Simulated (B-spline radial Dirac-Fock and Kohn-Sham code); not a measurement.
Kohn-Sham estimates against Dirac-Fock for the levels of Th⁵⁵⁺

System: the Th⁵⁵⁺ ion in the configuration [Ar] 3d10 4s2 4p5.

The density-functional columns are spherical, spin-unpolarised Dirac-Kohn-Sham results without Breit or QED terms: −ε is minus the orbital energy of the initial state and ΔSCF the difference of two total energies. The reference in the last column comes from relaxed Dirac-Fock hole states (ΔSCF) with Breit and QED corrections and a finite nucleus. All numbers are from a radial finite-basis atomic code, in eV; a selection of levels is shown. The Kohn-Sham columns are given as differences from the reference. For the 1s level of heavy atoms much of the gap between ΔSCF and the reference is the Breit and QED part, -684.1 eV here; for other levels the error of the functional can be larger.

```tsv
level	LDA −ε − DF	LDA ΔSCF − DF	Dirac-Fock
K (1s)	-104.4	+678.1	112765.5
L1 (2s)	-214.7	-34.8	23574.6
L2 (2p1/2)	-144.9	+79.6	22797.9
M1 (3s)	-133.9	-59.5	8144.3
M2 (3p1/2)	-108.1	-29.1	7803.1
M4 (3d3/2)	-76.8	+5.3	6460.1
M5 (3d5/2)	-79.7	-0.2	6293.1
N1 (4s)	-43.7	-5.2	3877.4
N2,3 (4p)	-28.7	+8.5	3538.5
```

Values without a named source are computed, but for edge energies of neutral atoms, which are taken from tables.
